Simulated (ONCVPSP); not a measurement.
# rhenium: ONCV pseudisation with LDA (Perdew-Wang 92), scalar-relativistic reference atom.

Re, optimised norm-conserving Vanderbilt (ONCV), made with ONCVPSP 4.0.1 (LDA (Perdew-Wang 92), scalar-relativistic). Core [Kr] 4d10 4f14 5s2, reference 5p6 5d5 6s2. Waves: 6s: rc 2.25 bohr, ncon 4, nbas 8, qcut 3.6 1/bohr, 2 projectors, debl 2 Ha; 5p: rc 1.80 bohr, ncon 4, nbas 8, qcut 7.4 1/bohr, 2 projectors, debl 2.5 Ha; 5d: rc 2.20 bohr, ncon 4, nbas 8, qcut 6.4 1/bohr, 2 projectors, debl 2.4 Ha. Local part: polynomial inside 1.70 bohr (lpopt 3, dvloc0 0 Ha). Core correction: none.

**Question.** Is a potential produced?

**Answer.** No. ONCVPSP 4.0.1 stopped with "ERROR pspot: first pseudo wave function has node, program will stop": the optimised pseudo-wave of the first projector has a node, so the radial equation cannot be inverted for a potential. It happened in the s channel.

The ONCVPSP run behind this lasted 0.41 s of wall time on one thread (processor not recorded).
